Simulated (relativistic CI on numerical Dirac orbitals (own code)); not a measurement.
## Line list: Electric-dipole lines, Ts LXXXVI

Method of calculation: Dirac-Coulomb-Breit CI, separate exchange-only KLI orbitals for each configuration, a model potential for QED, unscaled Slater integrals (own radial code, finite nucleus).

CI space (outside the closed core [Ar] 3d10): 4s²4p², 4s²4p4d, 4s4p³, 4s²4d², 4s²4p4f, 4p⁴, 4s4p²4d, 4s²4f², 4s4p²4f, 4s²4d4f, 4p²4d², 4s4p4d², 4p²4f², 4p³4d, 4s4p4d4f, 4p³4f, 4s²4p5s, 4s²4d5s, 4s4p4f², 4s²4f5s, 4s²4p5p, 4p²4d4f, 4s4p4d5s, 4s²4p5d, 4p³5s, 4s4p²5s, 4s²4p5f, 4s4p4f5s, 4s²4p5g, 4s²5s², 4s4p²5p, 4p²4d5s, 4s²4p6s, 4p²4f5s, 4s4p²5d, 4s²4p6p. Levels of other configurations are missing.

| λ vac (nm) | Lower | Upper | A (s⁻¹) | E lower (eV) | E upper (eV) |
| --- | --- | --- | --- | --- | --- |
| 0.41412 | 4s²4p4d ³F°2 [6] | 4s²4p5f ³G3 [390] | 1.42e+14 | 1556.47 | 4550.36 |
| 0.44320 | 4s²4p4d ³F°3 [11] | 4s²4p5f ³G4 [400] | 1.55e+14 | 1790.47 | 4587.97 |
| 0.44334 | 4s²4p4d ³P°2 [9] | 4s²4p5f ³D3 [399] | 1.32e+14 | 1787.73 | 4584.33 |
| 0.77113 | 4s²4p4d ³F°2 [6] | 4s²4d² ³F2 [54] | 6.79e+13 | 1556.47 | 3164.29 |
| 0.77148 | 4s²4p4d ³F°3 [11] | 4s²4d² ¹G4 [89] | 3.24e+13 | 1790.47 | 3397.56 |
| 0.77581 | 4s4p²4d ³D1 [8] | 4s4p4d² ³D°1 [83] | 1.07e+14 | 1780.79 | 3378.92 |
| 0.77675 | 4s4p²4d ³D3 [12] | 4s4p4d² ³F°4 [131] | 3.51e+13 | 2007.26 | 3603.44 |
| 0.77705 | 4s4p²4d ³D2 [10] | 4s4p4d² ³D°2 [88] | 1.13e+14 | 1789.15 | 3384.72 |
| 0.77728 | 4s²4p² ³P0 [1] | 4s²4p4d ³D°1 [7] | 1.02e+14 | 0.00 | 1595.10 |
| 0.77837 | 4s²4p² ³P1 [2] | 4s²4p4d ³P°1 [33] | 6.67e+13 | 1242.08 | 2834.96 |
| 0.77895 | 4s4p²4f ³F°3 [21] | 4s4p4d4f ³D2 [234] | 9.08e+13 | 2420.87 | 4012.55 |
| 0.77919 | 4s4p²4f ³F°3 [19] | 4s4p4d4f ³F3 [209] | 6.97e+13 | 2343.48 | 3934.67 |
| 0.77941 | 4s4p³ ¹P°1 [5] | 4s4p²4d ³F2 [52] | 5.81e+13 | 1489.47 | 3080.22 |
| 0.77998 | 4s4p³ ³P°2 [4] | 4s4p²4d ³F3 [48] | 4.19e+13 | 1463.41 | 3052.99 |
| 0.78036 | 4s4p³ ¹P°1 [5] | 4s4p²4d ³D1 [51] | 9.76e+13 | 1489.47 | 3078.29 |
| 0.78045 | 4s²4p² ³P1 [2] | 4s²4p4d ³D°2 [30] | 3.63e+13 | 1242.08 | 2830.71 |
| 0.78055 | 4s4p³ ³P°2 [4] | 4s4p²4d ³D2 [46] | 7.84e+13 | 1463.41 | 3051.84 |
| 0.78164 | 4s4p²4f ³F°4 [20] | 4s4p4d4f ³G5 [229] | 8.21e+13 | 2412.71 | 3998.92 |
| 0.78169 | 4s²4p4f ³G4 [17] | 4s²4d4f ³H°5 [166] | 6.71e+13 | 2192.49 | 3778.60 |
| 0.78178 | 4s4p²4f ³F°3 [21] | 4s4p4d4f ³H4 [232] | 7.18e+13 | 2420.87 | 4006.79 |
| 0.78230 | 4s²4p4f ³D3 [16] | 4s²4d4f ³F°3 [164] | 5.58e+13 | 2191.42 | 3776.28 |
| 0.78269 | 4s²4p² ¹D2 [3] | 4s²4p4d ³F°3 [31] | 5.83e+13 | 1249.04 | 2833.12 |
| 0.78372 | 4s4p³ ³P°2 [4] | 4s4p²4d ¹F3 [44] | 2.79e+13 | 1463.41 | 3045.41 |
| 0.78388 | 4s²4p² ¹D2 [3] | 4s²4p4d ³D°2 [30] | 5.41e+13 | 1249.04 | 2830.71 |
| 0.78435 | 4s4p²4f ³F°4 [20] | 4s4p4d4f ³F4 [225] | 7.59e+13 | 2412.71 | 3993.44 |
| 0.78491 | 4s4p²4f ³F°3 [19] | 4s4p4d4f ³G4 [203] | 8.60e+13 | 2343.48 | 3923.09 |
| 0.78592 | 4s²4p4f ³G3 [14] | 4s²4d4f ³H°4 [157] | 7.35e+13 | 2114.50 | 3692.07 |
| 0.78595 | 4s²4p4f ³G4 [17] | 4s²4d4f ³G°4 [161] | 4.40e+13 | 2192.49 | 3770.00 |
| 0.78730 | 4s4p²4f ³F°2 [18] | 4s4p4d4f ³G3 [199] | 7.16e+13 | 2339.81 | 3914.60 |
| 0.78980 | 4s²4p4d ³F°3 [11] | 4s²4d² ¹G4 [79] | 4.14e+13 | 1790.47 | 3360.29 |
| 0.79011 | 4s²4p4d ³D°1 [7] | 4s²4d² ³F2 [54] | 8.32e+13 | 1595.10 | 3164.29 |
| 0.82840 | 4s²4p² ³P1 [2] | 4s4p³ ³P°1 [27] | 4.38e+13 | 1242.08 | 2738.76 |
| 0.82857 | 4s²4p4d ³F°3 [11] | 4s4p²4d ¹F3 [74] | 3.62e+13 | 1790.47 | 3286.82 |
| 0.83005 | 4s²4p² ¹D2 [3] | 4s4p³ ³S°1 [29] | 5.11e+13 | 1249.04 | 2742.74 |
| 0.83056 | 4s²4p4f ³G4 [17] | 4s4p²4f ³F°3 [156] | 5.34e+13 | 2192.49 | 3685.26 |
| 0.83098 | 4s²4p4d ³F°3 [31] | 4s4p²4d ³F3 [309] | 7.41e+13 | 2833.12 | 4325.15 |
| 0.83202 | 4s²4p² ¹D2 [3] | 4s4p³ ¹D°2 [28] | 5.83e+13 | 1249.04 | 2739.19 |
| 0.83216 | 4s4p²4d ³D2 [10] | 4p³4d ³F°3 [70] | 3.82e+13 | 1789.15 | 3279.06 |
| 0.83270 | 4s²4p4d ³F°2 [6] | 4s4p²4d ¹F3 [44] | 3.44e+13 | 1556.47 | 3045.41 |
| 0.83421 | 4s²4p4f ³D3 [16] | 4s4p²4f ³G°4 [154] | 3.61e+13 | 2191.42 | 3677.66 |
| 0.83484 | 4s²4p4d ³D°1 [7] | 4s4p²4d ³F2 [52] | 5.86e+13 | 1595.10 | 3080.22 |
| 0.83636 | 4s²4p4f ³G4 [17] | 4s4p²4f ³G°5 [151] | 3.65e+13 | 2192.49 | 3674.92 |
| 0.83903 | 4s²4p4d ³F°3 [11] | 4s4p²4d ³F4 [66] | 2.70e+13 | 1790.47 | 3268.17 |
| 0.83992 | 4s²4p4d ³P°2 [9] | 4s4p²4d ³D3 [64] | 5.01e+13 | 1787.73 | 3263.87 |
| 2.2900 | 4s²4p² ¹D2 [3] | 4s²4p4d ³F°3 [11] | 2.84e+12 | 1249.04 | 1790.47 |

Terms are leading LS components. Brackets give the number of a level in order of energy, since labels repeat. The list gives strong lines, with weight on those to low levels, without lines whose two gauges differ by over a factor of 2.5, among the lowest 400 of 1701 levels, so that lines to higher ones, which can be the strongest, are missing. Levels whose partners in the same complex of configurations lie outside the list can be far off, and so can their lines. Rates are taken at the computed energies, electric ones in the length gauge.

At this charge energies of transitions that change n are usually good to better than 1 %, and those within a shell (Δn = 0) to a few per cent.

(1) From the table, what is the radiative lifetime of 4s²4d² ³F2?

## Answers

(1) The listed rates from this level add up to about 1.51e+14 s⁻¹, 100 % of its decay; with all channels τ = 6.61e-15 s.

LS names give the leading component of a level, which can be under half, so a name can repeat, a term be missing and a line seem to break the LS rules.

Timing: the run behind this took 3.4 s (wall time) on one thread (processor not recorded).
